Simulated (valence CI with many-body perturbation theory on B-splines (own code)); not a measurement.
**Energy levels of Md XXI**

Calculated by relativistic CI+MBPT: three valence electrons over a frozen Dirac-Fock core [Xe] 4f14 5d10, radial functions for each j: 7 s, 7 p, 7 d, 7 f, 4 g, 2 h, with the one-electron correlation potential Σ1 (screened to all orders), the two-electron term Σ2, the three-electron term Σ3, Breit, model QED; selected single and double excitations, second order for the rest, scaled by the run's own slope (own B-spline code, finite nucleus).

No measured spectrum was set against this ion. As an estimate, terms of the open shell hold to a few per cent of their energy, and close levels can change places; configurations with another count of f electrons can be misplaced by thousands of cm⁻¹. Excitations out of the core, of the other parity, are not computed and may begin above about 119 eV (a cautious bound); beyond it only levels of the ground parity were kept, without lifetimes.

Levels 136 to 180 of 201, with energies above the lowest level, (5f5/2 6s^2) J=5/2. "Leading %" is the weight of the configuration and term that name the level; weights of strongly mixed levels are sums over their largest components and can fall short. In the jj column 3d3/2^4 stands for four electrons in 3d with j = 3/2.

| No. | Configuration | Term | J | E (cm⁻¹) | Leading % | Second component | Leading jj | g |
| --- | --- | --- | --- | --- | --- | --- | --- | --- |
| 136 | 5f²6p | ⁴D° | 3/2 | 732210 | 58 | 36 % 5f²6p ²D° | 5f5/2 5f7/2 6p3/2 (96 %) | 1.027 |
| 137 | 5f²6p | ⁴G° | 7/2 | 732380 | 39 | 27 % 5f²6p ⁴F° | 5f5/2 5f7/2 6p3/2 (98 %) | 1.051 |
| 138 | 5f²6p | ⁴G° | 11/2 | 733400 | 38 | 33 % 5f²6p ²I° | 5f5/2 5f7/2 6p3/2 (84 %) | 1.105 |
| 139 | 5f²6p | ²G° | 7/2 | 734550 | 36 | 30 % 5f²6p ²F° | 5f5/2 5f7/2 6p3/2 (91 %) | 1.067 |
| 140 | 5f²6p | ²F° | 5/2 | 735620 | 33 | 26 % 5f²6p ⁴D° | 5f5/2 5f7/2 6p3/2 (98 %) | 1.058 |
| 141 | 5f²6p | ⁴G° | 9/2 | 735700 | 32 | 25 % 5f²6p ⁴F° | 5f5/2 5f7/2 6p3/2 (98 %) | 1.147 |
| 142 | 5f²6p | ²G° | 9/2 | 739260 | 53 | 26 % 5f²6p ⁴G° | 5f5/2 5f7/2 6p3/2 (94 %) | 1.101 |
| 143 | 5f²6p | ²F° | 5/2 | 740100 | 48 | 15 % 5f²6p ²D° | 5f5/2 5f7/2 6p3/2 (87 %) | 0.992 |
| 144 | 5f²6p | ⁴S° | 3/2 | 743730 | 37 | 30 % 5f²6p ⁴P° | 5f5/2^2 6p3/2 (49 %) | 1.592 |
| 145 | 5f²6p | ²S° | 1/2 | 744130 | 37 | 24 % 5f²6p ⁴P° | 5f5/2 5f7/2 6p3/2 (96 %) | 1.517 |
| 146 | 5f²6p | ²G° | 7/2 | 744550 | 35 | 26 % 5f²6p ⁴F° | 5f5/2 5f7/2 6p3/2 (92 %) | 1.041 |
| 147 | 5f²6p | ⁴I° | 15/2 | 746230 | 85 | 14 % 5f²6p ²K° | 5f7/2^2 6p3/2 (50 %) | 1.179 |
| 148 | 5f²6p | ²H° | 11/2 | 746650 | 42 | 20 % 5f²6p ²I° | 5f5/2 5f7/2 6p3/2 (81 %) | 1.115 |
| 149 | 5f²6p | ²I° | 13/2 | 747390 | 63 | 18 % 5f²6p ⁴H° | 5f5/2 5f7/2 6p3/2 (90 %) | 1.084 |
| 150 | 5f²6p | ⁴D° | 7/2 | 753970 | 45 | 27 % 5f²6p ²F° | 5f5/2 5f7/2 6p3/2 (88 %) | 1.207 |
| 151 | 5f²6p | ²G° | 9/2 | 756390 | 52 | 18 % 5f²6p ⁴F° | 5f7/2^2 6p3/2 (76 %) | 1.133 |
| 152 | 5f²6p | ²P° | 3/2 | 758230 | 41 | 19 % 5f²6p ²D° | 5f5/2 5f7/2 6p3/2 (47 %) | 1.162 |
| 153 | 5f²6p | ²I° | 13/2 | 760030 | 53 | 31 % 5f²6p ⁴H° | 5f7/2^2 6p3/2 (84 %) | 1.100 |
| 154 | 5f²6p | ⁴D° | 5/2 | 761630 | 43 | 27 % 5f²6p ²F° | 5f5/2 5f7/2 6p3/2 (57 %) | 1.167 |
| 155 | 5f²6p | ²D° | 5/2 | 762710 | 36 | 34 % 5f²6p ⁴P° | 5f5/2 5f7/2 6p3/2 (86 %) | 1.244 |
| 156 | 5f²6p | ²H° | 11/2 | 763240 | 52 | 36 % 5f²6p ⁴G° | 5f7/2^2 6p3/2 (93 %) | 1.139 |
| 157 | 5f²6p | ²D° | 3/2 | 766060 | 54 | 12 % 5f²6p ⁴P° | 5f5/2 5f7/2 6p3/2 (81 %) | 1.074 |
| 158 | 5f²6p | ²D° | 5/2 | 767280 | 38 | 17 % 5f²6p ⁴D° | 5f7/2^2 6p3/2 (57 %) | 1.201 |
| 159 | 5f²6p | ²G° | 9/2 | 768040 | 40 | 27 % 5f²6p ²H° | 5f7/2^2 6p3/2 (52 %) | 1.103 |
| 160 | 5f²6p | ²P° | 1/2 | 768460 | 49 | 19 % 5f²6p ⁴P° | 5f7/2^2 6p3/2 (51 %) | 1.155 |
| 161 | 5f²6p | ²H° | 11/2 | 769170 | 45 | 31 % 5f²6p ²I° | 5f7/2^2 6p3/2 (75 %) | 1.072 |
| 162 | 5f²6p | ²F° | 7/2 | 771530 | 56 | 17 % 5f²6p ⁴D° | 5f7/2^2 6p3/2 (89 %) | 1.131 |
| 163 | 5f²6p | ²K° | 15/2 | 775110 | 85 | 14 % 5f²6p ⁴I° | 5f5/2 5f7/2 6p3/2 (50 %) | 1.085 |
| 164 | 5f²6p | ⁴D° | 7/2 | 783660 | 47 | 40 % 5f²6p ²F° | 5f7/2^2 6p3/2 (95 %) | 1.256 |
| 165 | 5f²6p | ²H° | 9/2 | 786390 | 66 | 19 % 5f²6p ²G° | 5f7/2^2 6p3/2 (67 %) | 0.982 |
| 166 | 5f²6p | ²P° | 1/2 | 787000 | 82 | 10 % 5f²6p ⁴D° | 5f5/2 5f7/2 6p3/2 (51 %) | 0.697 |
| 167 | 5f²6p | ²P° | 3/2 | 793180 | 52 | 29 % 5f²6p ²D° | 5f7/2^2 6p3/2 (76 %) | 1.240 |
| 168 | 5f²6p | ²D° | 5/2 | 793250 | 53 | 29 % 5f²6p ⁴P° | 5f7/2^2 6p3/2 (92 %) | 1.267 |
| 169 | 5f²6p | ²P° | 3/2 | 826440 | 82 | 4 % 5f²6p ⁴D° | 5f7/2^2 6p3/2 (88 %) | 1.318 |
| 170 | 5f6p² | ²G° | 7/2 | 828770 | 52 | 42 % 5f6p² ⁴G° | 5f5/2 6p1/2 6p3/2 (96 %) | 0.939 |
| 171 | 5f6p² | ⁴G° | 5/2 | 829080 | 47 | 30 % 5f6p² ²D° | 5f5/2 6p1/2 6p3/2 (99 %) | 0.914 |
| 172 | 5f6p² | ⁴F° | 3/2 | 837340 | 60 | 19 % 5f6p² ⁴D° | 5f5/2 6p1/2 6p3/2 (99 %) | 0.634 |
| 173 | 5f6p² | ²H° | 9/2 | 842900 | 50 | 23 % 5f6p² ²G° | 5f5/2 6p1/2 6p3/2 (90 %) | 1.021 |
| 174 | 5f6p² | ²F° | 5/2 | 843180 | 61 | 16 % 5f6p² ⁴F° | 5f5/2 6p1/2 6p3/2 (94 %) | 0.963 |
| 175 | 5f6p² | ²F° | 7/2 | 847730 | 30 | 19 % 5f6p² ⁴D° | 5f5/2 6p1/2 6p3/2 (82 %) | 1.132 |
| 176 | 5f6p² | ²D° | 3/2 | 852080 | 54 | 20 % 5f6p² ⁴D° | 5f5/2 6p1/2 6p3/2 (94 %) | 0.866 |
| 177 | 6s²6d | ²D | 3/2 | 855800 | 95 |  | 6s^2 6d3/2 (95 %) | 0.814 |
| 178 | 5f6p² | ²P° | 1/2 | 858470 | 57 | 38 % 5f6p² ⁴D° | 5f5/2 6p1/2 6p3/2 (94 %) | 0.408 |
| 179 | 5f6p² | ⁴F° | 9/2 | 865810 | 44 | 38 % 5f6p² ⁴G° | 5f7/2 6p1/2 6p3/2 (98 %) | 1.231 |
| 180 | 5f6p² | ²D° | 5/2 | 866180 | 48 | 35 % 5f6p² ⁴D° | 5f7/2 6p1/2 6p3/2 (97 %) | 1.218 |

Where two levels of one J and parity lie close, their mixing, g and order are uncertain.

Timing: the run behind this needed 1.7 min of wall time on one thread of Intel Xeon at 2.3 GHz. The host was shared with other jobs, which can slow a run.
